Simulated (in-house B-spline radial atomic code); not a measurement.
**RPA and G0W0 on BHandHLYP: Sg6+**

Configuration [Rn] 5f14, mean-field start BHandHLYP. Computed with a B-spline radial code for spherical atoms: all electrons, scalar-relativistic (spin-free one-electron X2C), finite nucleus, each spin shell either full or empty, empty states to l = 9 with an (l + 1/2)⁻⁴ tail; G0W0 by contour deformation at full frequency.

Without the two-electron picture change, the correlation of inner shells comes somewhat too large for so heavy an element.

Command:
```bash
python run_gw.py task.json out
```
Settings (radii: box in bohr, nucleus in fm):
```
Z                        106
electrons                100
configuration            [Rn] 5f14
hamiltonian              x2c
method                   bhandhlyp
lmax                     9
rms_radius               5.96664
spin_polarised           False
box_radius               9.29
intervals                66
```

Time taken, with all properties: 9.1 s on 1 thread of Arm Neoverse N1 (shared host).

Energies (hartree):

```
                                     term         value
                         mean-field total  -40523.43352
Hartree-Fock functional on these orbitals  -40513.04400
                      direct second order       -10.825
                    second-order exchange        2.6118
                         SOSEX correction        2.4801
```

What is the RPA correlation energy, and what remains with SOSEX?

RPA gives -9.6218 hartree (-2.62 eV per electron); RPA + SOSEX gives -7.1417, and the second-order doubles -8.2137 hartree (no singles). RPA lacks exchange-type terms and so overcorrelates at short range.

Quasi-particle levels (eV):

```
level  occupied  mean field  Σx - vxc     Σc  QP weight     G0W0
   5f       yes     -104.92     -5.77      ?          ?        ?
   6p       yes     -112.93     -3.90  -0.99      0.971  -117.82
   6d        no      -61.20      4.27  -1.60      0.981   -58.53
```

G0W0 = mean field + (Σx - vxc) + Σc, with Σc (partial-wave tail included) taken at the quasi-particle energy. Only the outer levels were computed. Levels of low weight are left out.

Where does G0W0 put 5f?

At -109.83 eV, with Σc = 0.87 eV and a quasi-particle weight of 0.959. The tabulated removal energy is 109 ± 2 eV (NIST, tabulated theory); the calculation leaves out spin-orbit coupling, Breit and QED terms, and what these don't explain is the method's own error.
